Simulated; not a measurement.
Q: All-electron calculation, non-relativistic Kohn-Sham, LB94 model potential, spin-unpolarised, spherical densities, point nucleus. Program: a radial shooting solver on a logarithmic mesh with Libxc functionals. Response by self-consistent Sternheimer equations with the Hartree and adiabatic LDA kernel. For heavy and open-shell atoms this level of theory can miss by tens of per cent. Rank Tc, O3+, Mo, Hf, Sm, U2+, Ta2+, Eu, Yb+, Ce3+ (NIST ground configurations) by static dipole polarisability, largest first.

A: Sm 169.0, Eu 163.4, Hf 94.27, Tc 63.51, Mo 62.82, Yb+ 54.86, U2+ 13.15, Ta2+ 10.92, Ce3+ 7.667, O3+ 1.319 bohr^3.

Cost: 10 timed runs behind this needed 0.1 to 0.84 s of wall time each (median 0.63 s), on one thread (processor not recorded).
